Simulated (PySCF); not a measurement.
## Field gradients at the hydrogen positions

Compound: B(OCMe2)Cl3, C₃H₆BCl₃O.
Geometry (PBE0-D3(BJ)/def2-SVP, Å), atoms numbered from 1 in this order:
```
atom  x, y, z in Å
B1    -0.2381   -1.1191   -1.7848
O2    -0.1882   -0.9747   -0.2110
C3     0.0087    0.0191    0.5092
C4    -0.0046   -0.2048    1.9746
C5     0.2498    1.3708   -0.0311
H6     0.9757    0.0857    2.3875
H7    -0.7478    0.4631    2.4388
H8    -0.2227   -1.2521    2.2118
H9    -0.6116    1.6428   -0.6653
H10    1.1017    1.3166   -0.7302
H11    0.4186    2.1111    0.7581
Cl12   1.4128   -0.6052   -2.3985
Cl13  -1.5952   -0.0257   -2.3604
Cl14  -0.5784   -2.8714   -2.0555
```

Level: PBE0/pcSseg-1 (PySCF, non-relativistic); Q(2H) = 0.00286 b; rigid geometry, the same for H and D, with no vibrational averaging.

Problem. Rank these positions by the coupling χzz of a deuteron there, largest first.
A. H7 (hydrogen on carbon)
B. H11 (hydrogen on carbon)
C. H9 (hydrogen on carbon)

Solution. B (199 kHz), A (192 kHz), C (184 kHz).

Problem. Tabulate Vzz, the asymmetry η and χzz = 234.96 MHz × Q × Vzz for every hydrogen position.

Solution. 
```json
{"atom": "H6", "bonded to": "C4", "bond length (Å)": "1.103", "Vzz (au)": "0.2838", "η": "0.05", "χzz (kHz)": "191"}
{"atom": "H7", "bonded to": "C4", "bond length (Å)": "1.102", "Vzz (au)": "0.2850", "η": "0.05", "χzz (kHz)": "192"}
{"atom": "H8", "bonded to": "C4", "bond length (Å)": "1.096", "Vzz (au)": "0.2903", "η": "0.03", "χzz (kHz)": "195"}
{"atom": "H9", "bonded to": "C5", "bond length (Å)": "1.104", "Vzz (au)": "0.2740", "η": "0.05", "χzz (kHz)": "184"}
{"atom": "H10", "bonded to": "C5", "bond length (Å)": "1.103", "Vzz (au)": "0.2737", "η": "0.05", "χzz (kHz)": "184"}
{"atom": "H11", "bonded to": "C5", "bond length (Å)": "1.095", "Vzz (au)": "0.2955", "η": "0.06", "χzz (kHz)": "199"}
```

Problem. How does χzz go with the bond length over the 6 C–H bonds?

Solution. A straight-line fit has a slope of -13.6 kHz for each 0.01 Å, with a correlation coefficient of -0.90, over lengths from 1.095 to 1.104 Å. The longer bonds have the smaller couplings here.

Problem. Give the 2H NMR doublet splittings at H9 for a magnetic field along the z, y and x axes of the gradient: 3χ/2, 3χ(1 + η)/4, 3χ(1 − η)/4.

Solution. With |χ| = 184.1 kHz and η = 0.048: 276, 145 and 131 kHz, to first order and without motion.

Isolated species at its PBE0-D3(BJ)/def2-SVP geometry (one conformer only). With a basis this small, the couplings can be 20 % off.

Time and hardware: the PBE0/pcSseg-1 NMR shielding run behind this (14 atoms in its input) took 80 s (wall time) on one thread of AMD EPYC, with a peak memory of 1.1 GiB. The host was shared, so the time is rough.
